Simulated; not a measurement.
Input: A basis named .json is the Basis Set Exchange file of that set.

Input:
```yaml
crystal:
  periodic: [false, false, false]
  atoms:
    - {symbol: Si, position_ang: [0.10725614, -0.16236848, 0.52794214]}
    - {symbol: F, position_ang: [-0.37054100, 1.41778715, 0.20037954]}
    - {symbol: F, position_ang: [1.30399675, -0.24843199, -0.65226300]}
    - {symbol: F, position_ang: [-1.10029864, -0.91678197, -0.36935988]}
basis:
  gaussian:
    orbitals: cc-pV_T+d_Z.json
hamiltonian:
  xc: pbe
total_charge: -1
magnetization: {spin_polarized: false}
correlation: {method: rpa, electrons: outside_noble_gas}
```

Question: Predict the final energy.

Answer: -588.83986 Eh (RPA@PBE/cc-pV(T+d)Z). The basis has 129 functions.
